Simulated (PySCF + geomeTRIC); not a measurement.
A geometry relaxed with PySCF + geomeTRIC with TPSSh-D3(BJ)/def2-TZVP, charge 0, multiplicity 1:

```xyz
12

Ge     1.7164    -0.0788     0.1131
C     -0.1527     0.1903     0.5609
C     -1.2155    -0.7124    -0.0233
C     -1.1196     0.7128    -0.4773
H      1.7927    -0.5490    -1.3501
H      2.5171     1.2259     0.2595
H      2.3553    -1.1488     1.0141
H     -0.3371     0.5260     1.5761
H     -2.0444    -0.9912     0.6157
H     -0.9090    -1.4877    -0.7159
H     -0.7480     0.9033    -1.4774
H     -1.8830     1.4071    -0.1482
```

Task: Write the SMILES and the bond lengths and angles.

Result: `[GeH3][CH]1CC1`
Bonds (Å): Ge1–C2 1.941, Ge1–H5 1.539, Ge1–H6 1.538, Ge1–H7 1.538, C2–C3 1.512, C2–C4 1.512, C2–H8 1.085, C3–C4 1.499, C3–H9 1.083, C3–H10 1.084, C4–H11 1.084, C4–H12 1.083. Bond angles (°): C2–Ge1–H5 108.0, C2–Ge1–H6 111.2, C2–Ge1–H7 111.2, H5–Ge1–H6 108.9, H5–Ge1–H7 108.9, H6–Ge1–H7 108.6, Ge1–C2–C3 120.3, Ge1–C2–C4 120.4, Ge1–C2–H8 115.0, C3–C2–C4 59.4, C3–C2–H8 115.3, C4–C2–H8 115.3, C2–C3–C4 60.3, C2–C3–H9 117.6, C2–C3–H10 118.4, C4–C3–H9 118.2, C4–C3–H10 117.9, H9–C3–H10 114.2, C2–C4–C3 60.3, C2–C4–H11 118.4, C2–C4–H12 117.6, C3–C4–H11 117.9, C3–C4–H12 118.2, H11–C4–H12 114.2.
